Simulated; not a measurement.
Reaction (formal exchange of groups at the Si–C bond): `[OH][SbH][CH2][SiH3]` + `FC1=CB1` → `FC1=CB1[SiH3]` + `[CH3][SbH][OH]`

Program: an electronic-structure code. Geometries: PBE0-D4/def2-TZVP. ΔE: electronic, gas phase. CCSD(T)/CBS is the MP2 limit (def2-TZVPP, def2-QZVPP) plus CCSD(T) − MP2 in def2-TZVPP, frozen cores. Functionals use def2-TZVPP. def2 core potentials past Kr. For Sb outer-core shells are correlated without core-valence functions, which leaves a few kJ/mol of doubt a bond. Each species was taken in one conformer, which may not be the lowest.

```
               species  B97M-V energy (Eh)
`[OH][SbH][CH2][SiH3]`          -647.25486
             `FC1=CB1`          -202.09430
       `FC1=CB1[SiH3]`          -492.72474
      `[CH3][SbH][OH]`          -356.62387
```

(1) Work out ΔE.

Largest T1 diagnostic among the species: 0.014.

## Answers

(1) ΔE = (-492.72474) + (-356.62387) − (-647.25486) − (-202.09430) = 0.00055 Eh = +0.01 eV. CCSD(T)/CBS gives +0.08 eV.

At CCSD(T), def2-SVP lies −0.04 eV from the extrapolated value and def2-TZVPP −0.01 eV. From BLYP to BHLYP (50 % exact exchange), in def2-TZVPP and without D4, ΔE moves by +0.08 eV.

Wall-clock times of runs on species here (6 to 11 atoms): PBE0-D4/def2-TZVPP single point (4 runs), 0.7 to 3.9 s each; PBE0-D4/def2-TZVP vibrational analysis (4 runs), 20 s to 2.9 min each. They ran on 2 to 4 threads of various AMD EPYC and Arm Neoverse processors. The hosts were shared, and the program was a development build.
